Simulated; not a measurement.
La2+, 55 electrons, occupied as [Kr] 4d10 5s1 5p6 5d1 6p1 (not the ground configuration).

Calculated with a radial shooting solver on a logarithmic mesh with Libxc functionals: scalar-relativistic Kohn-Sham, PBEsol, spin-polarised, spherical densities, finite nucleus; open shells are filled with parallel spins first (spin-orbit coupling, left out, can overturn this in heavy ions); Fermi nuclear charge, rms radius 4.855 fm.

Energy parts (eV):
part                      energy
total                 -230955.13
kinetic                244257.75
electron-nucleus      -557922.73
Hartree                 88129.05
exchange-correlation    -5419.19

Orbitals (lengths in bohr, moments of r in powers of bohr; r(90%) holds 90 % of the orbital's charge):
| orbital | occ. | eigenvalue (eV) | <r> | r(90%) |
|---|---|---|---|---|
| 1s up | 1 | -38751.20 | 0.02508 | 0.0452 |
| 1s down | 1 | -38751.10 | 0.02508 | 0.0452 |
| 2s up | 1 | -6186.599 | 0.1075 | 0.166 |
| 2s down | 1 | -6186.490 | 0.1075 | 0.166 |
| 2p up | 3 | -5548.145 | 0.09426 | 0.153 |
| 2p down | 3 | -5548.040 | 0.09426 | 0.153 |
| 3s up | 1 | -1339.219 | 0.2853 | 0.419 |
| 3s down | 1 | -1339.102 | 0.2853 | 0.419 |
| 3p up | 3 | -1135.315 | 0.2833 | 0.424 |
| 3p down | 3 | -1135.192 | 0.2833 | 0.424 |
| 3d up | 5 | -842.0400 | 0.2600 | 0.407 |
| 3d down | 5 | -841.9119 | 0.2600 | 0.407 |
| 4s up | 1 | -286.5253 | 0.6541 | 0.940 |
| 4s down | 1 | -286.2698 | 0.6540 | 0.939 |
| 4p up | 3 | -220.1607 | 0.6929 | 1.01 |
| 4p down | 3 | -219.8889 | 0.6925 | 1.01 |
| 4d up | 5 | -124.0999 | 0.7667 | 1.15 |
| 4d down | 5 | -123.7393 | 0.7651 | 1.15 |
| 5s up | 1 | -58.0371 | 1.528 | 2.18 |
| 5s down | 0 | -56.5777 | 1.526 | 2.18 |
| 5p up | 3 | -40.8339 | 1.738 | 2.51 |
| 5p down | 3 | -39.3366 | 1.739 | 2.51 |
| 5d up | 1 | -19.0483 | 2.387 | 3.57 |
| 5d down | 0 | -17.6090 | 2.392 | 3.57 |
| 6p up | 1 | -12.2524 | 4.160 | 5.88 |

The highest occupied level is 6p up at -12.252 eV. The configuration is held as typed, so some empty levels lie below it. The density falls to 0.001 e/bohr^3 at r = 4.78 bohr.

Cost: the calculation behind this took 0.2 s of wall time on one thread (processor not recorded).
